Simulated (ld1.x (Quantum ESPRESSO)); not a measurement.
## Mg TM: all-electron and pseudo phase curves

```json
{"Element": "magnesium", "Generator": "ld1.x (Quantum ESPRESSO) 7.5", "Type": "norm-conserving Troullier–Martins (Kleinman–Bylander form)", "Functional": "PBE", "Relativity": "scalar-relativistic", "Frozen core": "[Ne]", "Valence charge": "2", "Reference configuration": "3s2 3p0", "Partial waves": "3s (bound): rc 2.05 bohr; 3p (bound, empty): rc 2.90 bohr; 3d channel at 0.35 Ry: rc 2.35 bohr", "Local potential": "the d channel", "Core correction": "Bessel-smoothed model core inside 1.85 bohr"}
```

The phase is arctan(r·u′/u) with u = r·R(r), unwrapped; energies in Ry, scanned from -2 to 5 Ry. A pole is an energy at which the radial function vanishes at the test radius. The pseudo phase is shifted by a multiple of π to meet the all-electron one at the reference energy, and phase errors are pseudo minus all-electron; the curves can meet again beyond the range given. Levels narrower than the energy grid can be missing from the lists of poles.

Question: For each channel, where are the poles, and over which energies does the pseudopotential scatter like the atom?

Answer:

| channel | radius (bohr) | reference energy (Ry) | poles, all-electron | poles, pseudo | unbroken range about the reference energy with phases within 0.05 rad | phase error 1 Ry above the reference energy (rad) |
| --- | --- | --- | --- | --- | --- | --- |
| s | 3.15 | -0.35 | 0.55 | 0.52, 2.43 | below 1.2 | -0.012 |
| p | 3.15 | -0.10 | 1.19 | 1.12, 4.28 | below 1.8 | -0.011 |
| d | 3.15 | 0.35 | 1.84 | 1.85 | below 3.0 | +0.002 |

Phases in the s channel:

```tsv
E (Ry)	all-electron	pseudo
-2.00	1.298	1.297
-1.76	1.269	1.269
-1.52	1.230	1.229
-1.28	1.171	1.170
-1.04	1.073	1.071
-0.80	0.876	0.874
-0.56	0.362	0.360
-0.32	-0.654	-0.654
-0.08	-1.203	-1.205
0.16	-1.415	-1.418
0.40	-1.524	-1.530
0.64	-1.595	-1.607
0.88	-1.651	-1.671
1.12	-1.702	-1.740
1.36	-1.755	-1.839
1.60	-1.820	-2.062
1.84	-1.909	-3.234
2.08	-2.054	-4.424
2.32	-2.342	-4.655
2.56	-2.987	-4.765
2.80	-3.788	-4.856
3.04	-4.191	-4.963
3.28	-4.376	-5.139
3.52	-4.477	-5.554
3.76	-4.541	-6.549
4.00	-4.586	-7.241
4.24	-4.619	-7.491
4.48	-4.646	-7.608
4.72	-4.668	-7.676
4.96	-4.688	-7.721
```

Cost: the run behind this took 2.7 s of wall time on one thread (processor not recorded).
